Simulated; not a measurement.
Species: Pb+. Configuration: [Hg] 6d1 (not the ground configuration). All-electron calculation, scalar-relativistic Kohn-Sham, MS2 meta-GGA, spin-polarised, spherical densities, finite nucleus; open shells are filled with parallel spins first (spin-orbit coupling, left out, can overturn this in heavy ions); meta-GGA in the generalised Kohn-Sham scheme; Fermi nuclear charge, rms radius 5.5012 fm. Program: a radial shooting solver on a logarithmic mesh with Libxc functionals.

X-ray form factor f0, the Fourier transform of the density (f0(0) = 81):

| sin(theta)/lambda (1/angstrom) | f0 (electrons) |
|---|---|
| 0.05 | 79.712 |
| 0.1 | 76.896 |
| 0.15 | 73.471 |
| 0.2 | 69.642 |
| 0.25 | 65.669 |
| 0.3 | 61.796 |
| 0.4 | 54.790 |
| 0.5 | 48.907 |
| 0.6 | 44.008 |
| 0.8 | 36.270 |
| 1 | 30.207 |
| 1.25 | 24.253 |
| 1.5 | 19.979 |
| 2 | 15.239 |

The run behind this took 0.28 s of wall time on one thread (processor not recorded).
